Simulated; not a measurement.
Results of a calculation; reference values are marked as such.
I I, 53 electrons, occupied as [Kr] 4d10 5p5 4f2 (not the ground configuration). Level of theory: Dirac Kohn-Sham, PW91, spin-unpolarised, spherical densities, finite nucleus; open shells are shared between the two j in proportion to 2j + 1; Fermi nuclear charge, rms radius 4.75 fm (a radial shooting solver on a logarithmic mesh with Libxc functionals).

Normalised radial functions P(r) = r R(r) (large component), r in bohr:

```
   r/bohr * 4p3/2, o 5p3/2, + 4f5/2 (the largest magnitude, 1.21, reaches the edge; | marks zero, & curves that meet)
0.0009449                             &
 0.001552                             &
 0.002569                             &
 0.004218                             &
 0.006982                             &*
  0.01147                             +o*
  0.01898                             +o  *
  0.03117                             + o    *
  0.05118                             +   o     *
  0.08472                             +  o    *
   0.1391                         * o +
   0.2303             *         o     +
   0.3782                             *&
    0.626                             | +      o                 *
    1.028                           o | +                  *
    1.688             o               |  +*
    2.794                 o           *   +
    4.589                          o  *    +
    7.596                             &      +
    12.47                             &     +
    20.65                             & +
    33.91                             &
```

4p3/2: eigenvalue -140.24 eV, 2 radial nodes at r = 0.122, 0.378 bohr, <r> = 0.800 bohr, 90 % of the charge inside 1.17 bohr. 5p3/2: eigenvalue -18.537 eV, 3 radial nodes at r = 0.121, 0.366, 0.964 bohr, <r> = 2.21 bohr, 90 % of the charge inside 3.22 bohr. 4f5/2: eigenvalue -0.563 eV, 0 radial nodes, <r> = 9.82 bohr, 90 % of the charge inside 15.3 bohr.

Cost: the calculation behind this took 0.14 s of wall time on one thread (processor not recorded).
